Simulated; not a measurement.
Reaction (formal exchange of groups at the Si–Si bond): `B[SiH2][SiH3]` + `CCl` → `B[SiH2]CCl` + SiH₄

Calculated with an electronic-structure code (gas phase, PBE0-D4/def2-TZVP geometries, no zero-point term in ΔE). CBS: MP2 limit from def2 TZ/QZ plus the TZ coupled-cluster correction, frozen cores. This one scheme is used for every species. Functionals use def2-TZVPP. One conformer a species, not always the lowest. Close contacts that the SMILES don't draw, and that count in the energies: Cl···B 2.22 Å in `B[SiH2]CCl`.

CCSD(T)/CBS gives +4.5 kcal/mol.

(1) Another level gave +0.2 kcal/mol. Which?
A. HF/def2-TZVPP
B. LDA (SPW92)/def2-TZVPP
C. BLYP-D4/def2-TZVPP
D. BLYP/def2-TZVPP

Largest T1 diagnostic among the species: 0.014.

Results:

(1) B. LDA (SPW92) 0.2, BLYP 7.3, BLYP-D4 5.2, HF/def2-TZVPP 11.3 kcal/mol.

The D4 term adds −1.4 kcal/mol with B3LYP and −0.6 kcal/mol with PBE0; it sums over pairs of atoms, weighted by their polarisabilities, and B3LYP, whose exchange is more repulsive, gets the larger term. Leaving LDA and LC-ωPBE aside and taking each functional with its dispersion term where it has one, the values, not all of them listed here, spread over 4.5 kcal/mol, from ωB97M-V to B97M-V. LDA lies −5.4 kcal/mol from PBE without D4.

B3LYP here is the variant with VWN-RPA as its local correlation; programs differ in this.

CCSD(T)/CBS has its own doubt, a few kJ/mol and more with outer-core shells, so smaller differences from it don't rank the levels.

Wall times of runs on species here (5 to 10 atoms): BLYP-D4/def2-TZVPP single point (4 runs), 0.5 to 3.2 s each; LC-wPBE/def2-TZVPP single point (2 runs), 3.3 to 3.6 s each; PBE0-D4/def2-TZVP relaxation (4 runs), 2 to 49 s each; PBE0-D4/def2-TZVP vibrational analysis (4 runs), 9 s to 2.9 min each. They ran on 2 threads of Arm Neoverse V1 or Arm Neoverse V2 (where recorded). Some hosts were shared, so the times are rough. The program was a development build.
